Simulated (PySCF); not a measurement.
CH$_{7}$AlSi (SMILES [CH3][AlH][SiH3]), singlet, at a GFN2-xTB geometry (such geometries of metal compounds can be far from the true shape); PySCF with PBE/6-31G, TDA.

A correct input:

PySCF was given this input:
```python
from pyscf import gto, scf, dft, tdscf

mol = gto.Mole()
mol.atom = '''
    Al   -0.52762102    0.18455813   -0.56967117
    H    -1.67561987   -0.51044926   -1.39010234
    C    -0.30816418    2.09688296   -1.07942008
    H     0.66079778    2.34035447   -1.53534615
    H    -0.43596893    2.80916986   -0.25332080
    H    -1.07264723    2.35236674   -1.82825109
    Si    0.61038719   -1.22783734    1.03844196
    H     0.58848911   -0.73296185    2.43537053
    H     2.05193696   -1.45536289    0.78157265
    H     0.04564996   -2.59394762    1.13413552
'''
mol.basis = '6-31g'
mol.verbose = 4
mol.build()

mf = dft.RKS(mol)
mf.xc = 'pbe'
mf.kernel()
td = mf.TDA()
td.nstates = 5
td.kernel()
td.analyze()
```

It converges to -573.77875 Eh.

Edit:
```diff
 '''
-mol.basis = '6-31g'
+mol.basis = 'sto-3g'
 mol.build()
```

Task: Predict the outcome of the edited job.

Result: A minimal basis was used for excited states. The run ends without an error and gives excitation energies of 6.59, 6.95, 8.56, 8.68, 9.78 eV, where the correct input gives 4.26, 4.41, 5.86, 6.08, 6.58 eV.

Edit:
```diff
 mf.xc = 'pbe'
+mf.max_cycle = 2
 mf.kernel()
```

Task: What does the program do after this edit?

Result: The response ran on an unconverged SCF. The run doesn't converge: `WARN: Ground state SCF is not converged`.

Edit:
```diff
 td.nstates = 5
+td.max_cycle = 1
 td.kernel()
```

Task: What does the program do after this edit?

Result: td.max_cycle is too small. The run doesn't converge: `TD-SCF states [0, 1, 2, 3, 4] not converged.`.
